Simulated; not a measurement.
Reactions of `[OH][SnH2][SH]`.

Gas-phase electronic energies from the program, PBE0-D4/def2-TZVP geometries. CCSD(T)/CBS adds triple-zeta CCSD(T) − MP2 to the extrapolated MP2 energy (def2 sets, frozen cores). This one scheme is used for every species. DFT in def2-TZVPP. Elements past krypton have def2 core potentials. For Sn outer-core shells are correlated without core-valence functions, which leaves a few kJ/mol of doubt a bond. Each species was taken in one conformer, which may not be the lowest.

```tsv
reaction	PBE0-D4 (kcal/mol)	MP2/CBS(def2) (kcal/mol)	ωB97M-V (kcal/mol)	B2PLYP (kcal/mol)	CCSD(T)/CBS(def2) (kcal/mol)
`[OH][SnH2][SH]` + `NC=O` → `O=C[NH][SnH2][OH]` + H₂S	10.2	7.9	8.1	8.9	7.0
`[OH][SnH2][SH]` + `CF` → `F[CH2][SnH2][SH]` + H₂O	12.8	13.8	13.6	15.4	13.5
`[OH][SnH2][SH]` + CH₃OH → `C[O][SnH2][OH]` + H₂S	13.2	11.6	11.4	10.9	10.8
`[OH][SnH2][SH]` + H–F → `[OH][SnH2][F]` + H₂S	2.2	3.0	-0.3	-0.9	1.4
`[OH][SnH2][SH]` + H₂ → `[SH][SnH3]` + H₂O	-0.3	3.5	0.9	1.6	1.8
```

Largest T1 diagnostic: 0.016, for `O=C[NH][SnH2][OH]`.

Wall times of runs on species here (2 to 10 atoms): PBE0-D4/def2-TZVPP single point (13 runs), 0.05 to 3.1 s each; PBE0-D4/def2-TZVP vibrational analysis (11 runs), 0.15 s to 1.8 min each. They ran on 2 to 4 threads of various AMD EPYC and Arm Neoverse processors (where recorded). Some hosts were shared, and the program was a development build.
